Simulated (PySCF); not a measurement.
From one molecule to another.

First species: RuCp(CO)2Br, C7H5BrO2Ru (singlet state).
SMILES: `[O+]#[C-]->[Ru+]1234([Br])(<-[C-]#[O+])<-[cH]5[cH]->1[cH]->2[cH-]->3[cH]->45`

Second species: C6H12O.
SMILES with atom numbers: `[OH:1][CH2:2][CH:3]1[CH2:4][CH2:5][CH2:6][CH2:7]1` (hydrogens: H8 on O1; H9, H10 on C2; H11 on C3; H12, H13 on C4; H14, H15 on C5; H16, H17 on C6; H18, H19 on C7)

Levels: PBE0/def2-SVPD for HOMO energy, LUMO energy, HOMO–LUMO gap and static isotropic polarisability; TDDFT PBE0/def2-SVPD for lowest singlet excitation; TDA PBE0/def2-SVPD for lowest triplet excitation (Tamm–Dancoff); ΔSCF PBE0/def2-SVPD for vertical ionisation energy. Geometries: PBE0-D3(BJ)/def2-SVP. All species are isolated and taken at one optimised geometry (atoms past krypton carry core potentials, spin–orbit coupling is left out); the electronic structure was computed with PySCF and density fitting.

Values for the first species:

- HOMO energy: -6.51 eV
- LUMO energy: -1.81 eV
- HOMO–LUMO gap: 4.70 eV
- Lowest singlet excitation: 3.05 eV
- Lowest triplet excitation (Tamm–Dancoff): 2.62 eV
- Static isotropic polarisability: 135.2 au
- Vertical ionisation energy: 8.17 eV

**Question.** Estimate the same properties for the second species, and the change in each.

**Answer.** 
| property | first | second | second less first |
| --- | --- | --- | --- |
| HOMO energy | -6.51 eV | -7.78 eV | -1.27 eV |
| LUMO energy | -1.81 eV | 0.54 eV | +2.35 eV |
| HOMO–LUMO gap | 4.70 eV | 8.32 eV | +3.62 eV |
| lowest singlet excitation | 3.05 eV | 6.88 eV | +3.83 eV |
| lowest triplet excitation (Tamm–Dancoff) | 2.62 eV | 6.61 eV | +3.99 eV |
| static isotropic polarisability | 135.2 au | 74.9 au | -60.3 au |
| vertical ionisation energy | 8.17 eV | 9.93 eV | +1.76 eV |

On the first: The principal polarisabilities are 125.5, 126.8 and 153.2 au; their mean is the isotropic value. In wavenumbers S1 is 24600 cm⁻¹ (1 eV = 8065.54 cm⁻¹). Atoms past krypton carry effective core potentials; spin–orbit coupling is left out.

On the second: S1 lies 1.44 eV below the HOMO–LUMO gap; its leading configuration is HOMO→LUMO, weight 0.87. No computed singlet falls in the visible range (750 to 380 nm, 1.65 to 3.26 eV); S1 lies 3.62 eV above its blue end.

Cost: of two timed runs behind this (TDDFT PBE0/def2-SVPD; inputs of 16 to 19 atoms), the shorter took 3.5 min of wall time and the longer 13 min, on one thread of AMD EPYC (where recorded). Some hosts were shared with other jobs, which can slow a run.
